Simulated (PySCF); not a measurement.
Isomers of C6H14SSi2, one GFN2-xTB conformer each. Single-point energies are computed at PBE0/pcSseg-1 (PySCF, gas phase, no added dispersion term), electronic only.

Question: Rank them by PBE0/pcSseg-1 energy, lowest first (kJ/mol).
A. `[CH2:1]=[C:2]([CH3:3])[C@@H:4]1[CH2:5][SiH2:6][C@H:7]1[S:8][SiH3:9]` with C1–C2–C4–C5 67°, Si6–C7–S8–Si9 -169°, C2–C4–C5–Si6 -141°, C4–C5–Si6–C7 14°, C5–Si6–C7–S8 -133°, C2–C4–C7–Si6 140°
B. `[CH3:1][C:2]#[C:3][CH2:4][CH2:5][SiH2:6][S:7][CH2:8][SiH3:9]` with C3–C4–C5–Si6 63°, C4–C5–Si6–S7 175°, C5–Si6–S7–C8 -176°, Si6–S7–C8–Si9 179°
C. `[CH3:1][C:2]#[C:3][CH2:4][SiH2:5][SiH2:6][S:7][CH2:8][CH3:9]` with C3–C4–Si5–Si6 -172°, C4–Si5–Si6–S7 -150°, Si5–Si6–S7–C8 -162°, Si6–S7–C8–C9 -69°
D. `[CH3:1][CH2:2][S:3][SiH2:4][CH2:5][CH2:6][C:7]#[C:8][SiH3:9]` with C1–C2–S3–Si4 72°, C2–S3–Si4–C5 165°, S3–Si4–C5–C6 54°, Si4–C5–C6–C7 180°
E. `[CH3:1][C:2]#[C:3][SiH2:4][CH2:5][SiH2:6][S:7][CH2:8][CH3:9]` with C3–Si4–C5–Si6 -170°, Si4–C5–Si6–S7 -60°, C5–Si6–S7–C8 157°, Si6–S7–C8–C9 71°
F. `[SiH3:1][CH2:2][C@@H:3]1[CH2:4][C@@:5]12[CH2:6][C@@H:7]2[S:8][SiH3:9]` with Si1–C2–C3–C4 157°, C6–C7–S8–Si9 -156°

Answer: E (0.0), A (44.3), D (54.9), C (62.3), B (81.9), F (114.0).

As drawn, the lowest has a C≡C bond, which the highest lacks; the highest has a three-membered ring and a quaternary carbon, which the lowest lacks. Neighbours about 10 kJ/mol apart or less (CCS[SiH2]CCC#C[SiH3] and CC#CC[SiH2][SiH2]SCC) can change places with a better method, another conformer or zero-point energy. GFN2-xTB itself gives, in the same order: 70.0, 0.0, 53.1, 80.0, 63.7, 9.7. GFN2-xTB puts C=C(C)[C@@H]1C[SiH2][C@H]1S[SiH3] lowest instead; measured from each level's own lowest isomer, the values differ by up to 104.3 kJ/mol ([SiH3]C[C@@H]1C[C@@]12C[C@@H]2S[SiH3]: 9.7 against 114.0).

Q: Which frontier levels, dipoles and rotational constants go with these structures?

A: 
| SMILES | HOMO (eV, PBE0/pcSseg-1) | LUMO (eV) | dipole (D) | A, B, C (MHz) |
| --- | --- | --- | --- | --- |
| CC#C[SiH2]C[SiH2]SCC | -6.69 | 0.07 | 1.61 | 3756, 287.2, 277.6 |
| C=C(C)[C@@H]1C[SiH2][C@H]1S[SiH3] | -6.60 | -0.26 | 1.73 | 1054, 874.3, 555.6 |
| CCS[SiH2]CCC#C[SiH3] | -6.87 | 0.01 | 2.28 | 3758, 248.7, 241.8 |
| CC#CC[SiH2][SiH2]SCC | -6.70 | -0.51 | 1.38 | 4348, 265.4, 256.2 |
| CC#CCC[SiH2]SC[SiH3] | -6.69 | 0.09 | 1.76 | 2285, 305.1, 279.2 |
| [SiH3]C[C@@H]1C[C@@]12C[C@@H]2S[SiH3] | -6.75 | 0.26 | 1.61 | 1298, 621.0, 524.7 |

Cost: 6 timed runs behind this (PBE0/pcSseg-1 NMR shielding; inputs of 23 atoms) took 69 s to 2.7 min of wall time each (median 99 s), on one thread of various Arm Neoverse and Intel Xeon processors. The hosts were shared, so the times are rough.
